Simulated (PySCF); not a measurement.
# MGe for M along the halogens

PBE0 with double-zeta basis sets in PySCF, for the lowest determinant that a PBE0 search found; no spin–orbit coupling. De refers to high-spin ground-configuration atoms. A positive dipole means M(−)Ge(+).

```csv
M,basis,state (unpaired electrons),Re (Å),ωe (cm⁻¹),De (eV),μ (D)
F,def2-SVP,doublet (π ↑),1.757,689,5.13,1.78
Cl,cc-pVDZ-PP/cc-pV(D+d)Z,doublet (π ↑),2.197,399,4.01,1.98
Br,cc-pVDZ-PP,doublet (π ↑),2.343,293,3.59,1.81
I,cc-pVDZ-PP,doublet (π ↑),2.547,242,3.12,1.53
At,def2-SVP,doublet (π ↑),2.625,217,2.91,0.97
```

Q: By what factor does the harmonic wavenumber vary along the series?

A: At PBE0 it runs from 217 cm⁻¹ (GeAt) to 689 cm⁻¹ (GeF), a factor of 3.18.

The rows differ in basis set, which adds steps of its own.

Down a group the atoms grow and get heavier, so bonds lengthen and wavenumbers fall; this series shows no clear exception.

Spin–orbit coupling is left out, which matters for elements this heavy, above all for dissociation energies. States were picked by a PBE0 search and need not be the measured ground states.
